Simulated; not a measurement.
Gas-phase electronic energies from the program, PBE0-D4/def2-TZVP geometries. CBS: MP2 limit from def2 TZ/QZ plus the TZ coupled-cluster correction, frozen cores. This one scheme is used for every species. DFT in def2-TZVPP. B3LYP here is the variant with VWN-RPA as its local correlation; programs differ in this. HSE06 is defined as in plane-wave codes. Elements past krypton have def2 core potentials. For Ga, Te outer-core shells are correlated without core-valence functions, which leaves a few kJ/mol of doubt a bond. Scalar relativity is left out up to krypton. One conformer a species, not always the lowest.

Reaction (formal exchange of groups at a Te–C bond): `O=C(O)[TeH]` + `[CH3][GaH][CH3]` → `[CH3][Ga]([CH3])[TeH]` + `O=CO`

**Question.** Is it downhill or uphill in electronic energy at CCSD(T)/CBS, and by how much? (Estimate.)

**Answer.** The program gave: Downhill: ΔE = -156.5 kJ/mol.

**Question.** What do these levels give: PBE-D4, BLYP-D4, B3LYP-D4, PBE-QIDH, PBE0, r2SCAN0, HSE06, CAM-B3LYP, CCSD/def2-SVP, MP2/def2-TZVPP, SCS-MP2/def2-TZVPP, SCS-MP2/def2-QZVPP? (Estimate.)

**Answer.** The program gave: PBE-D4 -142.3, BLYP-D4 -137.9, B3LYP-D4 -148.0, PBE-QIDH -159.7, PBE0 -151.8, r2SCAN0 -155.1, HSE06 -151.9, CAM-B3LYP -146.3, CCSD/def2-SVP -166.6, MP2/def2-TZVPP -159.5, SCS-MP2/def2-TZVPP -156.0, SCS-MP2/def2-QZVPP -156.2 kJ/mol.

Largest T1 diagnostic among the species: 0.016.

Leaving LDA and LC-ωPBE aside and taking each functional with its dispersion term where it has one, the values, not all of them listed here, spread over 27.2 kJ/mol, from BHLYP-D4 to B97M-V. At CCSD(T), def2-SVP lies −7.1 kJ/mol from the extrapolated value and def2-TZVPP +1.5 kJ/mol.

Wall times of runs on species here (5 to 11 atoms): BLYP-D4/def2-TZVPP single point (4 runs), 1 to 2.6 s each on 2 to 4 threads; BHLYP-D4/def2-TZVPP single point (4 runs), 1.6 to 4.3 s each on 2 to 4 threads; MP2/def2-QZVPP single point (3 runs), 13 to 26 s each on 2 to 4 threads; CCSD(T)/def2-QZVPP single point, 8 min on 2 threads. They ran on AMD EPYC or Intel Xeon 6975P-C (where recorded). Some hosts were shared, and the program was a development build.
